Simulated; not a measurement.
Results of a calculation; reference values are marked as such.
All-electron atom: Dy II in [Xe] 4f10 7s1 (not the ground configuration).

Level of theory: scalar-relativistic Kohn-Sham, PBE, spin-unpolarised, spherical densities, finite nucleus; Fermi nuclear charge, rms radius 5.2218 fm (a radial shooting solver on a logarithmic mesh with Libxc functionals).

Energy parts (hartree):
total: -12155.7221
kinetic: 13111.9341
electron-nucleus: -29722.4974
Hartree: 4717.6078
exchange-correlation: -262.7666

Orbitals (lengths in bohr, moments of r in powers of bohr; r(max) is where P^2 peaks):
orbital,occ.,eigenvalue (hartree),r(max)
1s,2,-1971.990,0.01338
2s,2,-328.6969,0.07604
2p,6,-291.7198,0.06168
3s,2,-73.44368,0.2154
3p,6,-62.08876,0.2117
3d,10,-47.48089,0.1729
4s,2,-14.81499,0.4940
4p,6,-11.07699,0.5160
4d,10,-5.98462,0.5346
5s,2,-2.16448,1.159
5p,6,-1.29670,1.324
4f,10,-0.47642,0.5392
6s,0,-0.39740,3.087
6p,0,-0.25485,3.928
7s,1,-0.16155,7.476

The highest occupied level is 7s at -4.396 eV. The configuration is held as typed, so some empty levels lie below it. Summed over all electrons, <r^2> = 103.2 bohr^2, which gives a Langevin (diamagnetic) susceptibility term of -81.7 x 10^-6 cm^3/mol. The density falls to 0.001 e/bohr^3 at r = 3.47 bohr. The electron density at the nucleus is 7.776e+05 e/bohr^3 (large components only).

Run time: the calculation behind this took 0.2 s on one thread (processor not recorded).
